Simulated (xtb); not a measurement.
Cl4Ta (SMILES [Cl][Ta]([Cl])([Cl])[Cl]), doublet, at a GFN2-xTB geometry (such geometries of metal compounds can be far from the true shape) (the multiplicity is a formal guess).

Here is a job for xtb.
```
$ xtb mol.xyz --gfn 0 --uhf 1 --etemp 1000 --json

# file mol.xyz
5

Ta    -0.00000000    -0.00000000    -0.00000000
Cl     1.36619073    -0.65859833    -1.66508424
Cl     0.04287916     0.60583721     2.16883772
Cl    -0.42428951     2.05293560    -0.82350971
Cl    -0.98478038    -2.00017448     0.31975623
```

Give the partial charges in atom order at the level GFN0-xTB run with xtb.

Ta1 0.44, Cl2 -0.11, Cl3 -0.11, Cl4 -0.11, Cl5 -0.11

Give the total energy (a free energy at this electronic temperature) at the level GFN0-xTB.

-19.2032 Eh
